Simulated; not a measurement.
The gradient vanishes at this geometry of MgHF.

```xyz
3

Mg     0.0247     0.0000    -0.0014
H      1.7050     0.0000    -0.0938
F     -1.7298     0.0000     0.0951
```
Charge 0, spin multiplicity 1.

### Question
Is this stationary point a minimum or a saddle point for frozen-core CCSD(T)/def2-TZVP, restricted as run? Give the evidence from the Hessian.

### Answer
Minimum. Modes (cm⁻¹): 325, 325, 718, 1672. Frozen core orbitals: 2, fewer than the noble-gas cores hold.
